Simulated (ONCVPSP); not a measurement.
# tin (Sn): ONCV pseudisation with PBE, scalar-relativistic reference atom.

ONCVPSP 4.0.1 input, shortened (lines: element, Z, core and valence counts, functional; n l f; lmax; l rc ep ncon nbas qcut; lloc lpopt rc5 dvloc0; l nproj debl; icmod fcfact rcfact), PBE, scalar-relativistic:

```
  Sn 50.00    8    3        4      upf
    1    0    2.00
    2    0    2.00
    2    1    6.00
    3    0    2.00
    3    1    6.00
    3    2   10.00
    4    0    2.00
    4    1    6.00
    4    2   10.00
    5    0    2.00
    5    1    2.00
    2
    0    1.50    0.00    4    8    3.70
    1    2.80    0.00    4    7    2.80
    2    1.35    0.00    5   10   12.50
    4    5    0.85    3.00
    0    2    3.80
    1    3    3.60
    2    2    0.50
    3    5.50    1.30
```

All-electron outer shells of the reference configuration (PBE, scalar-relativistic, ld1.x):

| shell | level (eV) | outermost node (bohr) | outermost maximum (bohr) |
| --- | --- | --- | --- |
| 4s | -133.93 | 0.40 | 0.74 |
| 4p | -89.70 | 0.41 | 0.79 |
| 4d | -25.84 | 0.39 | 0.88 |
| 5s | -10.55 | 0.98 | 2.01 |
| 5p | -3.69 | 1.09 | 2.55 |

Question: Does the generator finish with these settings?

Answer: No. ONCVPSP 4.0.1 stopped with "optimize: ERROR ps0norm > uunorm, code will stop": the continuity conditions at rc already need more norm inside rc than the all-electron wave has, so norm conservation cannot be met. It happened in the s channel.

Timing: the ONCVPSP run behind this lasted 0.55 s of wall time on one thread (processor not recorded).
